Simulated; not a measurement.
Values are calculated unless marked as measured or tabulated.
All-electron atom: At74+ in [He] 2s2 2p5.5 3s1 4f0.5 (fractional occupations, a model configuration). Code: a radial shooting solver on a logarithmic mesh with Libxc functionals. Model: Dirac Kohn-Sham, PBEsol, spin-unpolarised, spherical densities, point nucleus; open shells are shared between the two j in proportion to 2j + 1.

Unscreened Slater integrals over Kohn-Sham orbitals (hartree). Large and small components are both included. Empty in this configuration: 3p1/2.

\begin{tabular}{lr}
integral & value \\ \hline
F0(4f7/2,4f7/2) & 3.8130 \\
F2(4f7/2,4f7/2) & 2.1273 \\
F4(4f7/2,4f7/2) & 1.4188 \\
F6(4f7/2,4f7/2) & 1.0488 \\
F0(4f7/2,4f5/2) & 3.8331 \\
F2(4f7/2,4f5/2) & 2.1336 \\
F4(4f7/2,4f5/2) & 1.4218 \\
G2(4f7/2,4f5/2) & 2.0978 \\
G4(4f7/2,4f5/2) & 1.3988 \\
G6(4f7/2,4f5/2) & 1.0339 \\
F0(4f7/2,3s1/2) & 4.4344 \\
G3(4f7/2,3s1/2) & 1.4174 \\
F0(4f7/2,2p3/2) & 4.7451 \\
F2(4f7/2,2p3/2) & 0.65044 \\
G2(4f7/2,2p3/2) & 0.17306 \\
G4(4f7/2,2p3/2) & 0.11245 \\
F0(4f7/2,3p1/2) & 4.4888 \\
G4(4f7/2,3p1/2) & 1.0769 \\
F0(4f5/2,4f5/2) & 3.8537 \\
F2(4f5/2,4f5/2) & 2.1407 \\
F4(4f5/2,4f5/2) & 1.4254 \\
F0(4f5/2,3s1/2) & 4.4744 \\
G3(4f5/2,3s1/2) & 1.4344 \\
F0(4f5/2,2p3/2) & 4.8072 \\
F2(4f5/2,2p3/2) & 0.67827 \\
G2(4f5/2,2p3/2) & 0.17071 \\
G4(4f5/2,2p3/2) & 0.11095 \\
F0(4f5/2,3p1/2) & 4.5318 \\
G2(4f5/2,3p1/2) & 1.6402 \\
F0(3s1/2,3s1/2) & 5.9420 \\
F0(3s1/2,2p3/2) & 7.7281 \\
G1(3s1/2,2p3/2) & 0.81185 \\
F0(3s1/2,3p1/2) & 6.1441 \\
G1(3s1/2,3p1/2) & 3.7312 \\
F0(2p3/2,2p3/2) & 15.189 \\
F2(2p3/2,2p3/2) & 7.2335 \\
F0(2p3/2,3p1/2) & 8.3100 \\
G2(2p3/2,3p1/2) & 0.93327 \\
F0(3p1/2,3p1/2) & 6.4035 \\
\end{tabular}

Timing: the calculation behind this needed 0.06 s of wall time on one thread (processor not recorded).
